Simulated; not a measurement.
Program: an electronic-structure code. Geometries: PBE0-D4/def2-TZVP. ΔE: electronic, gas phase. CCSD(T)/CBS adds triple-zeta CCSD(T) − MP2 to the extrapolated MP2 energy (def2 sets, frozen cores). DFT in def2-TZVPP. B3LYP here is the variant with VWN-RPA as its local correlation; programs differ in this. For Ga outer-core shells are correlated without core-valence functions, which leaves a few kJ/mol of doubt a bond. Scalar relativity is left out up to krypton. Each species was taken in one conformer, which may not be the lowest.

Consider the ligand exchange at a Ga–C bond: `C=CN[CH2][GaH2]` + `O[SiH](S)Cl` → `S[SiH](Cl)[O][GaH2]` + `C=CNC`.

```json
{"level": "r2SCAN-D4", "ΔE (kcal/mol)": "-15.1", "difference from CCSD(T)/CBS": "1.4"}
{"level": "PBE0-D4", "ΔE (kcal/mol)": "-14.7", "difference from CCSD(T)/CBS": "1.8"}
{"level": "ωB97M-V", "ΔE (kcal/mol)": "-16.9", "difference from CCSD(T)/CBS": "-0.4"}
{"level": "PBE", "ΔE (kcal/mol)": "-14.4", "difference from CCSD(T)/CBS": "2.1"}
{"level": "PBE0", "ΔE (kcal/mol)": "-15.2", "difference from CCSD(T)/CBS": "1.3"}
{"level": "B3LYP", "ΔE (kcal/mol)": "-20.8", "difference from CCSD(T)/CBS": "-4.3"}
{"level": "HF/def2-TZVPP", "ΔE (kcal/mol)": "-29.2", "difference from CCSD(T)/CBS": "-12.7"}
{"level": "MP2/def2-TZVPP", "ΔE (kcal/mol)": "-15.9", "difference from CCSD(T)/CBS": "0.6"}
{"level": "SCS-MP2/def2-TZVPP", "ΔE (kcal/mol)": "-19.4", "difference from CCSD(T)/CBS": "-2.9"}
{"level": "CCSD(T)/def2-TZVPP", "ΔE (kcal/mol)": "-17.1", "difference from CCSD(T)/CBS": "-0.6"}
{"level": "HF/def2-QZVPP", "ΔE (kcal/mol)": "-29.9", "difference from CCSD(T)/CBS": "-13.4"}
{"level": "MP2/def2-QZVPP", "ΔE (kcal/mol)": "-15.9", "difference from CCSD(T)/CBS": "0.6"}
{"level": "SCS-MP2/def2-QZVPP", "ΔE (kcal/mol)": "-19.5", "difference from CCSD(T)/CBS": "-3.0"}
{"level": "HF/CBS(def2)", "ΔE (kcal/mol)": "-30.0", "difference from CCSD(T)/CBS": "-13.5"}
{"level": "MP2/CBS(def2)", "ΔE (kcal/mol)": "-15.4", "difference from CCSD(T)/CBS": "1.1"}
{"level": "CCSD/CBS(def2)", "ΔE (kcal/mol)": "-18.5", "difference from CCSD(T)/CBS": "-2.0"}
{"level": "CCSD(T)/CBS", "ΔE (kcal/mol)": "-16.5", "difference from CCSD(T)/CBS": "0"}
```

Largest T1 diagnostic among the species: 0.015.

In def2-TZVPP, CCSD(T) changes the Hartree–Fock value by +12.1 kcal/mol (the triples alone add +1.9 kcal/mol) and MP2 changes it by +13.2 kcal/mol. The D4 term adds +1.2 kcal/mol with B3LYP and +0.5 kcal/mol with PBE0; it sums over pairs of atoms, weighted by their polarisabilities, and B3LYP, whose exchange is more repulsive, gets the larger term. From PBE to PBE0 (25 % exact exchange), in def2-TZVPP and without D4, ΔE moves by −0.9 kcal/mol.

CCSD(T)/CBS has its own doubt, a few kJ/mol and more with outer-core shells, so smaller differences from it don't rank the levels.

Wall times of runs on species here (7 to 13 atoms): PBE0-D4/def2-TZVPP single point (4 runs), 2.8 to 4.9 s each on 2 to 4 threads, plus one NVIDIA H100 GPU for one of the runs; r2SCAN-D4/def2-TZVPP single point (4 runs), 4.9 to 6.5 s each on 2 to 4 threads, plus one NVIDIA H100 GPU for one of the runs; wB97M-V/def2-TZVPP single point (4 runs), 3.9 to 16 s each on 2 to 4 threads, plus one NVIDIA H100 GPU for one of the runs; MP2/def2-QZVPP single point (4 runs), 8 to 26 s each on 2 to 4 threads, plus one NVIDIA H100 GPU for one of the runs; CCSD(T)/def2-TZVPP single point (4 runs), 5.5 s to 4 min each on 2 to 4 threads, plus one NVIDIA H100 GPU for one of the runs; PBE0-D4/def2-TZVP vibrational analysis (3 runs), 1.8 to 2.6 min each on 2 to 4 threads. They ran on various AMD EPYC and Arm Neoverse processors (where recorded). Some hosts and some GPUs were shared, and the program was a development build.
